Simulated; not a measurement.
All-electron atom: Th+ in [Rn] 5f1 6d1 7s1 (not the ground configuration).

Calculated with a radial shooting solver on a logarithmic mesh with Libxc functionals: scalar-relativistic Kohn-Sham, PBE, spin-unpolarised, spherical densities, finite nucleus; Fermi nuclear charge, rms radius 5.7848 fm.

Energy parts (eV):
total: -719284.59
kinetic: 837470.65
electron-nucleus: -1812919.84
Hartree: 268500.17
exchange-correlation: -12335.57

Orbitals (lengths in bohr, moments of r in powers of bohr; r(90%) holds 90 % of the orbital's charge):
\begin{tabular}{lrrrrrr}
orbital & occ. & eigenvalue (eV) & <r> & <r^2> & <1/r> & r(90%) \\ \hline
1s & 2 & -109912.0 & 0.01410 & 0.0002786 & 117.9 & 0.0261 \\
2s & 2 & -20385.51 & 0.05924 & 0.004174 & 27.78 & 0.0924 \\
2p & 6 & -17072.61 & 0.05487 & 0.003689 & 23.49 & 0.0897 \\
3s & 2 & -5110.629 & 0.1528 & 0.02673 & 10.26 & 0.224 \\
3p & 6 & -4185.023 & 0.1565 & 0.02843 & 9.045 & 0.234 \\
3d & 10 & -3351.703 & 0.1422 & 0.02364 & 8.413 & 0.220 \\
4s & 2 & -1285.999 & 0.3318 & 0.1242 & 4.468 & 0.475 \\
4p & 6 & -983.1804 & 0.3565 & 0.1442 & 3.953 & 0.515 \\
4d & 10 & -668.1652 & 0.3707 & 0.1581 & 3.570 & 0.549 \\
4f & 14 & -330.8749 & 0.3702 & 0.1610 & 3.221 & 0.576 \\
5s & 2 & -284.3838 & 0.6980 & 0.5443 & 1.993 & 0.986 \\
5p & 6 & -192.1990 & 0.7857 & 0.6926 & 1.722 & 1.12 \\
5d & 10 & -92.7807 & 0.9322 & 0.9875 & 1.415 & 1.36 \\
5f & 1 & -7.0361 & 1.712 & 3.740 & 0.7987 & 2.86 \\
6s & 2 & -49.0975 & 1.552 & 2.691 & 0.8451 & 2.20 \\
6p & 6 & -27.2615 & 1.909 & 4.095 & 0.6746 & 2.75 \\
6d & 1 & -7.6948 & 3.086 & 11.05 & 0.4127 & 4.71 \\
7s & 1 & -8.9204 & 3.913 & 17.12 & 0.3206 & 5.62 \\
\end{tabular}

The highest occupied level is 5f at -7.036 eV. Summed over all electrons, <r^2> = 82.42 bohr^2, which gives a Langevin (diamagnetic) susceptibility term of -65.3 x 10^-6 cm^3/mol. The density falls to 0.001 e/bohr^3 at r = 4.88 bohr.

Timing: the run behind this took 0.24 s (wall time) on one thread (processor not recorded).
